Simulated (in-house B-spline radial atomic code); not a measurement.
Es IV (Es3+): [Rn] 5f10

Method: Dirac-Kohn-Sham PBE, spherical fractional occupations, Fermi nucleus of rms radius 5.85048 fm. Calculated with a radial B-spline atomic code at the basis-set limit.

Z_r = [3n² - l(l+1)]/(2<r>); Z_e = n√(-2ε); the last column is Slater's effective charge. Values are occupation-weighted means over j. An effective charge above Z reflects the relativistic contraction of the inner shells.

| shell | electrons | ε (eV) | <r> (bohr) | Z_r | Z_e | Slater |
| --- | --- | --- | --- | --- | --- | --- |
| 1s | 2 | -138620 | 0.0122 | 122.91 | 100.94 | 98.70 |
| 2s | 2 | -26663 | 0.05032 | 119.24 | 88.54 | 94.85 |
| 2p | 6 | -22116 | 0.04774 | 104.74 | 80.64 | 94.85 |
| 3s | 2 | -6906.4 | 0.1315 | 102.66 | 67.59 | 87.75 |
| 3p | 6 | -5641.9 | 0.1363 | 91.73 | 61.09 | 87.75 |
| 3d | 10 | -4430.9 | 0.1262 | 83.20 | 54.14 | 77.85 |
| 4s | 2 | -1853.6 | 0.2839 | 84.54 | 46.69 | 71.25 |
| 4p | 6 | -1434.6 | 0.3065 | 75.05 | 41.07 | 71.25 |
| 4d | 10 | -987.66 | 0.3199 | 65.65 | 34.08 | 59.85 |
| 4f | 14 | -568.07 | 0.3106 | 57.95 | 25.85 | 48.45 |
| 5s | 2 | -446.53 | 0.5786 | 64.81 | 28.64 | 41.35 |
| 5p | 6 | -310.47 | 0.6501 | 56.15 | 23.88 | 41.35 |
| 5d | 10 | -161.03 | 0.758 | 45.52 | 17.20 | 27.85 |
| 6s | 2 | -86.401 | 1.266 | 42.66 | 15.12 | 12.75 |
| 6p | 6 | -53.697 | 1.561 | 33.95 | 11.92 | 12.75 |
| 5f | 10 | -33.556 | 1.096 | 28.73 | 7.85 | 17.85 |

The least bound orbital is 5f7/2 at -32.74 eV, while the most diffuse is 6p3/2 (<r> = 1.642 bohr against 1.11 bohr): energy order and size order differ.

Spin-orbit splittings of the orbital energies (j = l + 1/2 above j = l - 1/2 when positive): 2p 5549 eV, 3p 1303 eV, 3d 252.3 eV, 4p 352.1 eV, 4d 62.87 eV, 4f 17.35 eV, 5p 90.38 eV, 5d 13.44 eV, 6p 14.75 eV, 5f 1.909 eV.

For the 1s electron the small component carries 15.1 % of the norm, the zero-frequency Breit interaction raises the level by 663.5 eV, self-energy by 475.9 eV, and vacuum polarisation lowers it by 133.1 eV.

Run time: the calculation behind this took 4.5 s (wall time) on one thread (processor not recorded).
